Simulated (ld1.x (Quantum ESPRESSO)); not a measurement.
# What one change does to a pseudopotential (Es (Z = 99), RRKJ)

```
Element                 : Es (Z = 99)
Generator               : ld1.x (Quantum ESPRESSO) 7.5
Type                    : norm-conserving RRKJ (Kleinman–Bylander form)
Functional              : LDA (PZ)
Relativity              : scalar-relativistic
Frozen core             : [Xe] 4f14 5d10 6s2
Valence charge          : 19
Reference configuration : 5f11 6p6 6d0.5 7s1.5 7p0
Partial waves           : 6p (bound): rc 2.80 bohr; 6d (bound): rc 4.15 bohr; 5f (bound): rc 1.45 bohr; 7s (bound): rc 2.55 bohr
Local potential         : the s channel
Core correction         : a·sin(br)/r model core inside 1.25 bohr
rho0                    : 0.01
```

All-electron outer shells of the reference configuration (LDA (PZ), scalar-relativistic, ld1.x):

```csv
shell,level (eV),outermost node (bohr),outermost maximum (bohr)
5d,-131.43,0.38,0.69
6s,-58.35,0.67,1.15
6p,-24.67,0.77,1.43
5f,-4.61,0.38,0.84
7s,-4.25,1.53,3.21
7p,-1.00,2.02,5.10
6d,-0.84,0.93,2.44
```

Change: wave 7s (bound): rc 2.55 bohr becomes 7s (bound): rc 3.26 bohr.

Cutoffs: the cutoffs (Ry, on a coarse ladder) from which the occupation-weighted sum of valence levels, in a spherical-Bessel basis at the reference potential, stays within 10 and 1 mRy of its value at 400 Ry; they do not see the model core or the augmentation charge, which bear on the density cutoff. Errors are all-electron minus pseudo energies relative to the spin-unpolarised reference configuration.

Q: Predict the effect on cutoff, ghosts and configuration errors.

A: The potential gets neither clearly harder nor softer (100 Ry and 140 Ry → 100 Ry and 140 Ry); the f channel sets the loose cutoff, while the largest relative change is in s, which becomes softer; the number of tests that count goes from 9 to 7; of the 7 tests that both files solve, the error grows in 2 and shrinks in 1 by more than 15 % and 0.3 meV (median size 5.6 → 4.6 meV); neither file shows a bound ghost at the reference potential, the only one tested.

| quantity | base | changed |
| --- | --- | --- |
| cutoff, loose | 100 Ry | 100 Ry |
| cutoff, tight | 140 Ry | 140 Ry |
| loose cutoff by channel (10 mRy a level) | p 12 Ry, d 8 Ry, f 90 Ry, s 8 Ry | p 12 Ry, d 8 Ry, f 90 Ry, s 6 Ry |
| bound ghosts | none | none |
| tests counted (converged, no solver errors) | 9 of 9 | 7 of 9 |
| error for 5f11 6p6 6d0 7s2 7p0, meV [ΔE -1.71 eV] | +3.7 | +3.5 |
| error for 5f11 6p6 6d0 7s1 7p0, meV [ΔE 5.23 eV] | +5.6 | +4.1 |
| error for 5f11 6p6 6d0 7s0 7p0, meV [ΔE 17.98 eV] | -10 | -15 |
| error for 5f11 6p6 6d0 7s1.5 7p0, meV [ΔE 1.07 eV] | +4.8 | +4.6 |
| error for 5f9 6p6 6d0 7s0 7p0, meV [ΔE 86.83 eV] | -1405 | -1340 |
| error for 5f11 6p6 6d1 7s1 7p0, meV [ΔE 1.71 eV] | -0.7 | -0.8 |
| error for 5f11 6p6 6d0 7s0 7p2, meV [ΔE 5.60 eV] | -417 | -497 |
| s: phases at 4.48 bohr within 0.05 rad from the reference energy up to (Ry; the scan ends near 5) | 0.7 | 0.9 |
| p: phases at 4.48 bohr within 0.05 rad from the reference energy up to (Ry; the scan ends near 5) | n/a | n/a |
| d: phases at 4.48 bohr within 0.05 rad from the reference energy up to (Ry; the scan ends near 5) | 0.6 | 0.6 |
| f: phases at 4.48 bohr within 0.05 rad from the reference energy up to (Ry; the scan ends near 5) | 0.4 | 0.4 |

Changed file: Tests not counted: 5f11 6p6 6d0.5 7s1.5 7p0 (spin-polarised) (solver errors, printed error -2950 eV); 5f11 6p6 6d0 7s2 7p0 (spin-polarised) (solver errors, printed error -3026 eV).

Of two timed runs behind this, the shorter took 4.5 s of wall time and the longer 4.7 s, on one thread (processor not recorded).
